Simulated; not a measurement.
A set of 12 reactions (ligand exchange), with CCSD(T)/CBS values in kJ/mol:

```json
{"reaction": "`F[SiH2][CH2][SnH2][F]` + `[AlH2][SH]` → `F[SiH2][S][AlH2]` + `[CH3][SnH2][F]`", "ΔE": "-55.8"}
{"reaction": "`F/C(Cl)=C\\[SiH3]` + `O=C[SiH](O)Cl` → `O=C[SiH](Cl)O[SiH3]` + `C=C(F)Cl`", "ΔE": "-96.9"}
{"reaction": "`BCC(O)[SiH3]` + `COCS` → `COCS[SiH3]` + `BCCO`", "ΔE": "-77.9"}
{"reaction": "`C[SiH2]S[SiH](C)Cl` + `OC(F)(F)F` → `C[SiH2]OC(F)(F)F` + `C[SiH](S)Cl`", "ΔE": "-23.0"}
{"reaction": "`[AlH2][O]B1CC1` + `C1N[SiH2]1` → `[AlH2][N]1C[SiH2]1` + `OB1CC1`", "ΔE": "28.1"}
{"reaction": "`[SiH3][CH2][AlH][SiH3]` + H–F → `F[SiH3]` + `[CH3][AlH][SiH3]`", "ΔE": "-117.1"}
{"reaction": "`F[SiH2][CH2][SnH2][F]` + `CO[SiH2]N` → `CO[SiH2]N[SiH2]F` + `[CH3][SnH2][F]`", "ΔE": "-61.7"}
{"reaction": "`O[SiH](Cl)[Si](O)(Cl)Cl` + HBr → `O[SiH](Cl)Br` + `O[SiH](Cl)Cl`", "ΔE": "-111.4"}
{"reaction": "`[SiH3]CSSS` + `NCN` → `NCN[SiH3]` + `CSSS`", "ΔE": "-51.2"}
{"reaction": "`[AlH2][O]C[SiH2][SiH3]` + `NC#C[SiH3]` → `[AlH2][NH]C#C[SiH3]` + `OC[SiH2][SiH3]`", "ΔE": "30.3"}
{"reaction": "`FC[CH](F)[GeH3]` + `C=C(N)O` → `C=C(N)[O][GeH3]` + `FCCF`", "ΔE": "-50.3"}
{"reaction": "`ClC[SiH2][GeH3]` + NH₃ → `N[SiH2][GeH3]` + `CCl`", "ΔE": "-45.5"}
```

Gas-phase electronic energies from the program, PBE0-D4/def2-TZVP geometries. CCSD(T)/CBS adds triple-zeta CCSD(T) − MP2 to the extrapolated MP2 energy (def2 sets, frozen cores). This one scheme is used for every species. Functionals use def2-TZVPP. B3LYP here is the variant with VWN-RPA as its local correlation; programs differ in this. def2 core potentials past Kr. For Br, Ge, Sn outer-core shells are correlated without core-valence functions, which leaves a few kJ/mol of doubt a bond. Scalar relativity is left out up to krypton. One conformer a species, not always the lowest.

(1) Give the mean, mean absolute and largest difference (level minus CCSD(T)/CBS, kJ/mol) for: PBE-D4, r2SCAN-D4, PBE0-D4, B3LYP-D4, r2SCAN, PBE0, B3LYP, MP2/def2-TZVPP, CCSD/def2-TZVPP, HF/def2-QZVPP, MP2/def2-QZVPP, SCS-MP2/def2-QZVPP, MP2/CBS(def2), CCSD/CBS(def2). (Estimate.)

The largest T1 diagnostic in the set is 0.014, for `[SiH3]CSSS` (customary mark 0.02).

CCSD(T)/CBS is a level of theory with its own doubt, and the functionals carry their triple-zeta basis error, so these figures describe this set and don't rank the functionals.

Answers

(1) The calculation gave: 
```json
{"level": "PBE-D4", "mean": "6.0", "mean absolute": "7.6", "largest": "19.6"}
{"level": "r2SCAN-D4", "mean": "0.1", "mean absolute": "2.5", "largest": "6.1"}
{"level": "PBE0-D4", "mean": "3.3", "mean absolute": "5.1", "largest": "11.8"}
{"level": "B3LYP-D4", "mean": "-0.8", "mean absolute": "3.7", "largest": "11.5"}
{"level": "r2SCAN", "mean": "-0.5", "mean absolute": "2.8", "largest": "6.8"}
{"level": "PBE0", "mean": "1.5", "mean absolute": "3.5", "largest": "12.3"}
{"level": "B3LYP", "mean": "-4.0", "mean absolute": "5.7", "largest": "-17.7"}
{"level": "MP2/def2-TZVPP", "mean": "-1.8", "mean absolute": "2.4", "largest": "-6.3"}
{"level": "CCSD/def2-TZVPP", "mean": "-2.2", "mean absolute": "3.1", "largest": "-7.1"}
{"level": "HF/def2-QZVPP", "mean": "-13.7", "mean absolute": "16.3", "largest": "-31.8"}
{"level": "MP2/def2-QZVPP", "mean": "-1.7", "mean absolute": "2.4", "largest": "-8.3"}
{"level": "SCS-MP2/def2-QZVPP", "mean": "-4.0", "mean absolute": "4.2", "largest": "-8.2"}
{"level": "MP2/CBS(def2)", "mean": "-1.3", "mean absolute": "2.5", "largest": "-9.4"}
{"level": "CCSD/CBS(def2)", "mean": "-1.7", "mean absolute": "2.3", "largest": "-4.3"}
```

Wall-clock times of runs on species here (2 to 15 atoms): PBE-D4/def2-TZVPP single point (46 runs), 0.2 to 7 s each on 2 to 4 threads, plus one NVIDIA H100 GPU for 4 of the runs; r2SCAN-D4/def2-TZVPP single point (46 runs), 0.5 to 9.5 s each on 2 to 4 threads, plus one NVIDIA H100 GPU for 4 of the runs; B3LYP-D4/def2-TZVPP single point (46 runs), 0.25 to 9.5 s each on 2 to 4 threads, plus one NVIDIA H100 GPU for 4 of the runs; MP2/def2-QZVPP single point (37 runs), 3.4 to 54 s each on 2 to 4 threads, plus one NVIDIA H100 GPU for 5 of the runs; PBE0-D4/def2-TZVP relaxation (46 runs), 0.76 to 77 s each on 2 to 4 threads, plus one NVIDIA H100 GPU for 6 of the runs; PBE0-D4/def2-TZVP vibrational analysis (26 runs), 1.2 s to 3.4 min each on 2 to 4 threads. They ran on various AMD EPYC, Arm Neoverse and Intel Xeon processors (where recorded). Some hosts and some GPUs were shared, and the program was a development build.
